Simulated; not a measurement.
CH4Si, SMILES `C[SiH]` (lower singlet) (charge 0, multiplicity 1). This singlet lies 0.99 eV below the relaxed triplet at the level frozen-core CCSD(T)/cc-pVTZ.

Cartesian coordinates (Å):
```xyz
6

C     -0.5205     0.0883    -0.0336
Si     1.2488     0.6749    -0.3613
H     -1.2855     0.7900    -0.3675
H     -0.6541    -0.1031     1.0389
H     -0.6837    -0.8791    -0.5261
H      1.8949    -0.5710     0.2496
```
Charge 0, spin multiplicity 1.

The restricted HF start is unstable towards unrestricted orbitals.

Q: Give the natural occupations of the active orbitals, the CASSCF energy and the corrected energy for frozen-core SC-NEVPT2@CASSCF(2e,2o)/cc-pVTZ // PBE0-D3(BJ)/def2-TZVP run with an electronic-structure code.

A: 
The natural occupations comes out as 1.90, 0.10, the CASSCF energy is -329.1137 Ha and the corrected energy comes out as -329.3790 Ha.
